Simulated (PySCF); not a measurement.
H5FGeSSi, singlet, at a GFN2-xTB geometry; PySCF with PBE/6-31G, IEF-PCM(methanol).

The PySCF input:
```python
from pyscf import gto, scf, dft, solvent

mol = gto.M(
    atom='''
Si    1.91322934    0.08945178   -0.13407762
F     1.40439454    0.18390563   -1.65680664
S     0.26678141    0.59953908    1.13605197
Ge   -1.36444943   -0.33377040   -0.02112056
H     2.29324858   -1.30166252    0.02227677
H     2.91463107    1.11433352    0.04542098
H    -2.58993106   -0.20714273    0.82919528
H    -1.57437714    0.36117541   -1.33183514
H    -1.07445382   -1.78615177   -0.27768471
''',
    basis='6-31g',
    verbose=4,
)

mf = dft.RKS(mol)
mf.xc = 'pbe'
mf = mf.PCM()
mf.with_solvent.method = 'IEF-PCM'
mf.with_solvent.eps = 32.613
mf.kernel()
```

The log (banner, timings and long lists left out):

```
PySCF version 2.14.0

[INPUT] verbose = 4
[INPUT] num. atoms = 9
[INPUT] num. electrons = 76
[INPUT] charge = 0
[INPUT] spin (= nelec alpha-beta = 2S) = 0
[INPUT] symmetry False subgroup None
[INPUT] Mole.unit = angstrom
[INPUT] Symbol           X                Y                Z      unit          X                Y                Z       unit  Magmom
[INPUT]  1 Si     1.913229340000   0.089451780000  -0.134077620000 AA    3.615479466082   0.169039365555  -0.253369981234 Bohr   0.0
[INPUT]  2 F      1.404394540000   0.183905630000  -1.656806640000 AA    2.653921051435   0.347531273466  -3.130910790961 Bohr   0.0
[INPUT]  3 S      0.266781410000   0.599539080000   1.136051970000 AA    0.504143800025   1.132964662174   2.146827086573 Bohr   0.0
[INPUT]  4 Ge    -1.364449430000  -0.333770400000  -0.021120560000 AA   -2.578435733519  -0.630734644487  -0.039912073997 Bohr   0.0
[INPUT]  5 H      2.293248580000  -1.301662520000   0.022276770000 AA    4.333611751748  -2.459785669411   0.042096994240 Bohr   0.0
[INPUT]  6 H      2.914631070000   1.114333520000   0.045420980000 AA    5.507854476448   2.105785164223   0.085833212509 Bohr   0.0
[INPUT]  7 H     -2.589931060000  -0.207142730000   0.829195280000 AA   -4.894260384904  -0.391443028395   1.566951982982 Bohr   0.0
[INPUT]  8 H     -1.574377140000   0.361175410000  -1.331835140000 AA   -2.975141611376   0.682522607827  -2.516803657672 Bohr   0.0
[INPUT]  9 H     -1.074453820000  -1.786151770000  -0.277684710000 AA   -2.030423453293  -3.375337662207  -0.524748050879 Bohr   0.0

nuclear repulsion = 444.644048497229
number of shells = 40
number of NR pGTOs = 224
number of NR cGTOs = 72
basis = 6-31g
ecp = {}

******** <class 'pyscf.solvent._attach_solvent.PCMRKS'> ********
method = PCMRKS
initial guess = minao
damping factor = 0
level_shift factor = 0
DIIS = <class 'pyscf.scf.diis.CDIIS'>
diis_start_cycle = 1
diis_space = 8
diis_damp = 0
SCF conv_tol = 1e-09
SCF conv_tol_grad = None
SCF max_cycles = 50
direct_scf = True
direct_scf_tol = 1e-13
XC library pyscf.dft.libxc version 7.1.2
    S. Lehtola, C. Steigemann, M. J. T. Oliveira, and M. A. L. Marques,  SoftwareX 7, 1–5 (2018)
XC functionals = pbe
    J. P. Perdew, K. Burke, and M. Ernzerhof,  Phys. Rev. Lett. 77, 3865 (1996)
    J. P. Perdew, K. Burke, and M. Ernzerhof,  Phys. Rev. Lett. 78, 1396 (1997)
    J. P. Perdew, K. Burke, and M. Ernzerhof,  Phys. Rev. Lett. 77, 3865 (1996)
    J. P. Perdew, K. Burke, and M. Ernzerhof,  Phys. Rev. Lett. 78, 1396 (1997)
radial grids:
    Treutler-Ahlrichs [JCP 102, 346 (1995); DOI:10.1063/1.469408] (M4) radial grids

becke partition: Becke, JCP 88, 2547 (1988); DOI:10.1063/1.454033
pruning grids: <function nwchem_prune>
grids dens level: 3
symmetrized grids: False
atomic radii adjust function: <function treutler_atomic_radii_adjust>
small_rho_cutoff = 0
******** <class 'pyscf.solvent.pcm.PCM'> (In testing) ********

WARN: PCM is an experimental feature. It is still in testing.
Features and APIs may be changed in the future.

lebedev_order = 29 (302 grids per sphere)
eps = 32.613
frozen = False
Set gradient conv threshold to 3.16228e-05
Initial guess from minao.
tot grids = 122008
PCM E_diel = -0.000668050163144421
Solvent Energy = -0.000668050163144421
init E= -2866.06562919202
  HOMO = -0.274703752381945  LUMO = -0.0497017257414845  gap/eV = 6.12262
PCM E_diel = -0.0119046822478357
Solvent Energy = -0.0119046822478357
cycle= 1 E= -2866.28951531843  delta_E= -0.224  |g|= 0.639  |ddm|= 2.82
  HOMO = -0.191694971242336  LUMO = -0.0372647103925341  gap/eV = 4.20226
PCM E_diel = -0.00223973443031965
Solvent Energy = -0.00223973443031965
cycle= 2 E= -2866.04731006277  delta_E= 0.242  |g|= 1.35  |ddm|= 2.15
  HOMO = -0.222770792309935  LUMO = -0.0414766292979714  gap/eV = 4.93327
PCM E_diel = -0.00639434095400632
Solvent Energy = -0.00639434095400632
cycle= 3 E= -2866.37146295044  delta_E= -0.324  |g|= 0.125  |ddm|= 1.51
  HOMO = -0.237667286423661  LUMO = -0.0417002486786031  gap/eV = 5.33253
PCM E_diel = -0.00727365413341504
Solvent Energy = -0.00727365413341504
cycle= 4 E= -2866.37584480565  delta_E= -0.00438  |g|= 0.0479  |ddm|= 0.258
  HOMO = -0.231835280348165  LUMO = -0.0404365621361515  gap/eV = 5.20822
PCM E_diel = -0.00654770258767485
Solvent Energy = -0.00654770258767485
cycle= 5 E= -2866.37654675984  delta_E= -0.000702  |g|= 0.00906  |ddm|= 0.0791
  HOMO = -0.233075471197433  LUMO = -0.0412052276612833  gap/eV = 5.22106
PCM E_diel = -0.00664464664161803
Solvent Energy = -0.00664464664161803
cycle= 6 E= -2866.37657455267  delta_E= -2.78e-05  |g|= 0.00203  |ddm|= 0.0167
  HOMO = -0.232885807593746  LUMO = -0.0410678827127646  gap/eV = 5.21963
PCM E_diel = -0.00665249391410148
Solvent Energy = -0.00665249391410148
cycle= 7 E= -2866.3765755604  delta_E= -1.01e-06  |g|= 0.000394  |ddm|= 0.00272
  HOMO = -0.232893815660419  LUMO = -0.0410639194422888  gap/eV = 5.21996
PCM E_diel = -0.00665461339047615
Solvent Energy = -0.00665461339047615
cycle= 8 E= -2866.37657558937  delta_E= -2.9e-08  |g|= 7.15e-05  |ddm|= 0.000465
  HOMO = -0.232895355988004  LUMO = -0.0410680289105274  gap/eV = 5.21989
PCM E_diel = -0.00665453230400028
Solvent Energy = -0.00665453230400028
cycle= 9 E= -2866.37657559034  delta_E= -9.73e-10  |g|= 4.13e-06  |ddm|= 9.15e-05
  HOMO = -0.232896512250252  LUMO = -0.0410681659322876  gap/eV = 5.21992
PCM E_diel = -0.00665467038174127
Solvent Energy = -0.00665467038174127
Extra cycle  E= -2866.37657559034  delta_E= 3.64e-12  |g|= 6.16e-06  |ddm|= 1.8e-05
converged SCF energy = -2866.37657559034
```
